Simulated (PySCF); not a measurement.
Spin-rotation constants: SMILES FC(F)/C=C/[C@@H]1CO1, C₅H₆F₂O

Geometry (Å), atoms numbered from 1 in this order:
```xyz
14

F     2.6433    0.5407   -1.1947
C     2.3529   -0.0124    0.0066
F     2.7884    0.8728    0.9448
C     0.8903   -0.2785    0.1739
C    -0.0149   -0.0652   -0.7692
C    -1.4586   -0.3204   -0.5777
C    -2.2170    0.3991    0.4605
O    -1.8767   -0.9444    0.6011
H     2.9672   -0.9236    0.1126
H     0.6136   -0.6617    1.1455
H     0.2667    0.3111   -1.7422
H    -1.9976   -0.6201   -1.4736
H    -3.2689    0.6106    0.3038
H    -1.6894    1.0915    1.1066
```

Level of theory: GIAO PBE0/pcSseg-1 magnetisability, rotational g tensor and spin-rotation constants, non-relativistic, gas phase in PySCF. Geometry: GFN2-xTB.

(1) Give the nuclear spin-rotation constants along the inertial axes (H = +C I·J) beside the isotropic shieldings.

(2) How do the rotational constants and the g tensor change when H9, H10, H11, H12, H13, H14 are replaced by deuterium?

Results:

(1) Rotational constants 5.2385, 0.9507, 0.8767 GHz. A star marks the isotopologue with that one atom substituted, in its own axes.
| atom | isotope | Caa (kHz) | Cbb (kHz) | Ccc (kHz) | mean (kHz) | σ (ppm) |
| --- | --- | --- | --- | --- | --- | --- |
| F1 | 19F | 5.880 | 0.579 | 0.670 | 2.376 | 326.3 |
| F3 | 19F | 6.474 | 0.666 | 0.848 | 2.662 | 302.8 |
| H9 | 1H | -0.302 | -0.096 | 0.043 | -0.118 | 25.1 |
| H10 | 1H | -0.373 | 0.035 | -0.078 | -0.139 | 25.8 |
| H11 | 1H | -0.371 | 0.044 | -0.075 | -0.134 | 25.0 |
| H12 | 1H | -0.395 | 0.004 | -0.088 | -0.160 | 28.5 |
| H13 | 1H | 0.037 | -0.095 | -0.074 | -0.044 | 28.9 |
| H14 | 1H | -0.391 | -0.028 | -0.073 | -0.164 | 29.4 |
| C2 | 13C* | 1.586 | 0.253 | 0.269 | 0.703 | 67.4 |
| C4 | 13C* | 2.213 | 0.309 | 0.166 | 0.896 | 57.2 |
| C5 | 13C* | 2.269 | 0.359 | 0.160 | 0.930 | 44.4 |
| C6 | 13C* | 0.747 | 0.213 | 0.164 | 0.375 | 139.2 |
| C7 | 13C* | 0.753 | 0.201 | 0.195 | 0.383 | 133.6 |
| O8 | 17O* | 0.057 | -0.040 | -0.152 | -0.045 | 312.1 |

For the geometry as given, no vibrational averaging.

(2) Constants 4.5777, 0.8920, 0.8237 GHz; g -0.0292, -0.0090, -0.0054, against -0.0325, -0.0095, -0.0058 before.

Timing: the PySCF run behind this (14 atoms in its input) took 22 s (wall time) on one thread of Arm Neoverse V1, with a peak memory of 0.75 GiB. The host was shared, so the time is rough.
